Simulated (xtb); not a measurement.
In(acac)3 (C₁₅H₂₁InO₆), SMILES CC1=CC(C)=[O]->[In]23([O]1)([O]C(C)=CC(C)=[O]->2)[O]C(C)=CC(C)=[O]->3 (connectivity only; charge and spin as stated), neutral, multiplicity 1. All values are semi-empirical tight-binding results from xtb (GFN2-xTB unless named), good for trends rather than for accurate numbers. Geometry optimised at GFN2-xTB. Other conformers were not sampled.

Optimised geometry:

Bond lengths (Å): In1–O7 2.095, In1–O8 2.130, In1–O21 2.095, In1–O22 2.129, In1–O35 2.097, In1–O36 2.129, C2–C3 1.514, C2–H9 1.088, C2–H10 1.087, C2–H11 1.088, C3–C4 1.391, C3–O8 1.266, C4–C5 1.393, C4–H12 1.080, C5–C6 1.513, C5–O7 1.263, C6–H13 1.088, C6–H14 1.088, C6–H15 1.087, C16–C17 1.514, C16–H23 1.088, C16–H24 1.087, C16–H25 1.088, C17–C18 1.391, C17–O22 1.266, C18–C19 1.393, C18–H26 1.080, C19–C20 1.513, C19–O21 1.264, C20–H27 1.087, C20–H28 1.087, C20–H29 1.088, C30–C31 1.514, C30–H37 1.087, C30–H38 1.087, C30–H39 1.088, C31–C32 1.391, C31–O36 1.266, C32–C33 1.393, C32–H40 1.080, C33–C34 1.513, C33–O35 1.263, C34–H41 1.087, C34–H42 1.088, C34–H43 1.087. Bond angles (°): O7–In1–O8 85.8, O7–In1–O21 93.7, O7–In1–O22 91.6, O7–In1–O35 93.7, O7–In1–O36 174.8, O8–In1–O21 174.8, O8–In1–O22 89.1, O8–In1–O35 91.3, O8–In1–O36 89.1, O21–In1–O22 85.8, O21–In1–O35 93.8, O21–In1–O36 91.5, O22–In1–O35 174.7, O22–In1–O36 89.0, O35–In1–O36 85.7, C3–C2–H9 110.3, C3–C2–H10 109.7, C3–C2–H11 109.6, H9–C2–H10 109.6, H9–C2–H11 108.3, H10–C2–H11 109.3, C2–C3–C4 117.2, C2–C3–O8 116.1, C4–C3–O8 126.6, C3–C4–C5 125.1, C3–C4–H12 117.5, C5–C4–H12 117.5, C4–C5–C6 117.2, C4–C5–O7 126.8, C6–C5–O7 116.0, C5–C6–H13 110.3, C5–C6–H14 109.7, C5–C6–H15 109.5, H13–C6–H14 108.3, H13–C6–H15 109.7, H14–C6–H15 109.4, In1–O7–C5 123.7, In1–O8–C3 122.7, C17–C16–H23 110.3, C17–C16–H24 109.7, C17–C16–H25 109.6, H23–C16–H24 109.7, H23–C16–H25 108.3, H24–C16–H25 109.3, C16–C17–C18 117.3, C16–C17–O22 116.1, C18–C17–O22 126.6, C17–C18–C19 125.0, C17–C18–H26 117.5, C19–C18–H26 117.5, C18–C19–C20 117.2, C18–C19–O21 126.8, C20–C19–O21 116.0, C19–C20–H27 109.5, C19–C20–H28 110.4, C19–C20–H29 109.5, H27–C20–H28 109.8, H27–C20–H29 109.2, H28–C20–H29 108.3, In1–O21–C19 123.5, In1–O22–C17 122.5, C31–C30–H37 110.5, C31–C30–H38 109.7, C31–C30–H39 109.4, H37–C30–H38 109.8, H37–C30–H39 108.3, H38–C30–H39 109.2, C30–C31–C32 117.3, C30–C31–O36 116.1, C32–C31–O36 126.6, C31–C32–C33 125.0, C31–C32–H40 117.5, C33–C32–H40 117.5, C32–C33–C34 117.2, C32–C33–O35 126.8, C34–C33–O35 116.0, C33–C34–H41 110.3, C33–C34–H42 109.6, C33–C34–H43 109.5, H41–C34–H42 108.3, H41–C34–H43 109.7, H42–C34–H43 109.3, In1–O35–C33 123.4, In1–O36–C31 122.6.

For metal compounds this method's bond lengths and energies can be far off.

The orbital gap is 3.16 eV. The zero-point energy is 205.0 kcal/mol and the G − E(el) at 298.15 K (modified RRHO) comes out as 167.4 kcal/mol.

Computed atomic charges and the Wiberg bond orders between heavy atoms:
charges (e) In1 0.38, C2 -0.13, C3 0.23, C4 -0.14, C5 0.23, C6 -0.13, O7 -0.30, O8 -0.32, H9 0.06, H10 0.07, H11 0.07, H12 0.05, H13 0.07, H14 0.07, H15 0.07, C16 -0.13, C17 0.23, C18 -0.14, C19 0.23, C20 -0.13, O21 -0.30, O22 -0.32, H23 0.06, H24 0.07, H25 0.07, H26 0.05, H27 0.07, H28 0.06, H29 0.07, C30 -0.13, C31 0.23, C32 -0.14, C33 0.23, C34 -0.13, O35 -0.30, O36 -0.32, H37 0.06, H38 0.07, H39 0.07, H40 0.05, H41 0.06, H42 0.07, H43 0.07. Bond orders C2–C3 1.00, C3–C4 1.37, C4–C5 1.36, C5–C6 1.00, In1–O7 0.54, C5–O7 1.43, In1–O8 0.52, C3–O8 1.42, C16–C17 1.00, C17–C18 1.37, C18–C19 1.36, C19–C20 1.00, In1–O21 0.54, C19–O21 1.43, In1–O22 0.52, C17–O22 1.42, C30–C31 1.00, C31–C32 1.37, C32–C33 1.36, C33–C34 1.00, In1–O35 0.53, C33–O35 1.43, In1–O36 0.52, C31–O36 1.42.
